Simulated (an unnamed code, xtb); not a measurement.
One start relaxed at several levels (xtb for GFN2-xTB, else the unnamed code in def2-TZVP; the unnamed code runs restricted): C3H12Si2 (intended: SMILES CC(C)([SiH3])[SiH3]), force-field geometry of the drawing.

```xyz
17

C      1.3123     0.6256     0.6968
C      0.1257    -0.0199    -0.0299
C      0.6237    -0.9323    -1.1580
Si    -0.8933    -1.0245     1.1921
Si    -0.9831     1.3218    -0.7452
H      1.9714    -0.1539     1.1368
H      0.9600     1.2889     1.5165
H      1.9183     1.2339    -0.0091
H     -0.2306    -1.4045    -1.6903
H      1.2708    -1.7390    -0.7506
H      1.2177    -0.3513    -1.8964
H     -0.0564    -2.0852     1.7722
H     -1.3818    -0.1468     2.2662
H     -2.0383    -1.6322     0.4976
H     -1.4711     2.1882     0.3383
H     -0.2175     2.1285    -1.7070
H     -2.1276     0.7028    -1.4304
```
Charge 0, spin multiplicity 1.

Bonds are judged by distance (1.2 times the sum of covalent radii, 1.32 for bridging hydrogen, 1.5 where pieces are held stiffly; atoms across a flat four-ring of two O, N, S or halogen bridges, and doubly bridged s-block atoms, are not joined).

```tsv
level	first stationary point	lowering from it (kcal/mol)	final structure	point group	C–C bonds (Å)	C–Si bonds (Å)	C–H bonds (Å)	lowest mode (cm⁻¹)	rough cost (core-s, shared machine)
GFN2-xTB	minimum	0.0	same bonds	C2v	1.531	1.912	1.089 to 1.091	129	-
PBE	minimum	0.0	same bonds	C2v	1.545	1.899	1.101 to 1.103	105	300
PBE0	minimum	0.0	same bonds	C2v	(withheld)	(withheld)	(withheld)	(withheld)	600
```

**Question.** Estimate the withheld PBE0 entries.

**Answer.** 
- PBE0, C–C bonds (Å): 1.536
- PBE0, C–Si bonds (Å): 1.885
- PBE0, C–H bonds (Å): 1.094 to 1.096
- PBE0, lowest mode (cm⁻¹): 107
